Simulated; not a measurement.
The numbers below are computed, except where a source is named.
Species: Sr+. Configuration: [Kr] 5s1. Level of theory: scalar-relativistic Kohn-Sham, r2SCAN, spin-polarised, spherical densities, finite nucleus; open shells are filled with parallel spins first (spin-orbit coupling, left out, can overturn this in heavy ions); meta-GGA in the generalised Kohn-Sham scheme; Fermi nuclear charge, rms radius 4.224 fm (a radial shooting solver on a logarithmic mesh with Libxc functionals).

Local quantities along the radius. ELF = 1/(1 + alpha^2) is the electron localisation function; alpha = (tau - tau_W)/tau_unif compares the Pauli kinetic energy density with that of the uniform gas (summed over spins); 4 pi r^2 rho is in e/bohr. tau is taken from the large components.

r (bohr)    ELF     alpha  4 pi r^2 rho
0.002769  1.000   0.02151         3.619
0.003723  0.999   0.02325         5.944
0.005006  0.999   0.02623         9.522
0.00673   0.999   0.03122         14.75
0.009048  0.998   0.03981         21.86
0.01216   0.997   0.05545         30.51
0.01636   0.993   0.08657         39.36
0.02199   0.976    0.1558         45.89
0.02956   0.903    0.3277         47.40
0.03975   0.636    0.7559         43.70
0.05344   0.332     1.420         39.71
0.07242   0.368     1.309         43.10
0.09737   0.657    0.7219         53.36
0.1309    0.782    0.5280         57.16
0.176     0.592    0.8304         45.63
0.2366    0.264     1.670         33.72
0.3182    0.499     1.002         37.54
0.4277    0.768    0.5490         40.98
0.5751    0.701    0.6536         27.55
0.7732    0.274     1.628         12.22
1.04      0.337     1.403         7.800
1.398     0.808    0.4875         6.780
1.879     0.749    0.5793         3.676
2.547     0.223     1.868         1.161
3.424     0.412     1.194        0.4635
4.603     0.955    0.2158        0.2392
6.189     0.999   0.03519       0.06206
8.321     1.000  0.008341      0.005418
11.19     1.000  0.002756     0.0001241

On this mesh the ELF has minima near r = 0.062, 0.24, 0.90, 2.9 bohr, which separate the shells, and maxima near 0.13 (0.78), 0.50 (0.77), 1.6 (0.83).

Timing: the calculation behind this needed 0.28 s of wall time on one thread (processor not recorded).
